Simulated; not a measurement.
Consider the ligand exchange at the Si–N bond: `C[SiH2]N[SiH2]F` + `N=CF` → `F/C=N/[SiH2]F` + `C[SiH2]N`.

Program: an electronic-structure code. Geometries: PBE0-D4/def2-TZVP. ΔE: electronic, gas phase. CCSD(T)/CBS adds triple-zeta CCSD(T) − MP2 to the extrapolated MP2 energy (def2 sets, frozen cores). This one scheme is used for every species. Functionals use def2-TZVPP. B3LYP here is the variant with VWN-RPA as its local correlation; programs differ in this. Each species was taken in one conformer, which may not be the lowest.

| level | ΔE (kJ/mol) | difference from CCSD(T)/CBS |
| --- | --- | --- |
| r2SCAN-D4 | 14.3 | -5.2 |
| PBE0-D4 | 16.6 | -2.9 |
| B3LYP-D4 | 15.1 | -4.4 |
| ωB97M-V | 17.3 | -2.2 |
| PBE0 | 14.1 | -5.4 |
| B3LYP | 10.8 | -8.7 |
| HF/def2-TZVPP | 13.3 | -6.2 |
| CCSD/def2-TZVPP | 20.2 | 0.7 |
| MP2/def2-QZVPP | 17.0 | -2.5 |
| MP2/CBS(def2) | 16.5 | -3.0 |
| CCSD(T)/CBS | 19.5 | 0 |

Largest T1 diagnostic among the species: 0.013.

The D4 term adds +4.2 kJ/mol with B3LYP and +2.5 kJ/mol with PBE0; it sums over pairs of atoms, weighted by their polarisabilities, and B3LYP, whose exchange is more repulsive, gets the larger term. In def2-TZVPP, CCSD(T) changes the Hartree–Fock value by +7.2 kJ/mol (the triples alone add +0.3 kJ/mol) and MP2 changes it by +4.2 kJ/mol.

CCSD(T)/CBS has its own doubt, a few kJ/mol and more with outer-core shells, so smaller differences from it don't rank the levels.

Wall-clock times of runs on species here (5 to 13 atoms): PBE0-D4/def2-TZVPP single point (4 runs), 0.75 to 3.9 s each on 2 to 4 threads; CCSD(T)/def2-QZVPP single point, 5.7 min on 2 threads. They ran on Arm Neoverse V1 or Arm Neoverse V2 (where recorded). Some hosts were shared with other jobs. The program was a development build.
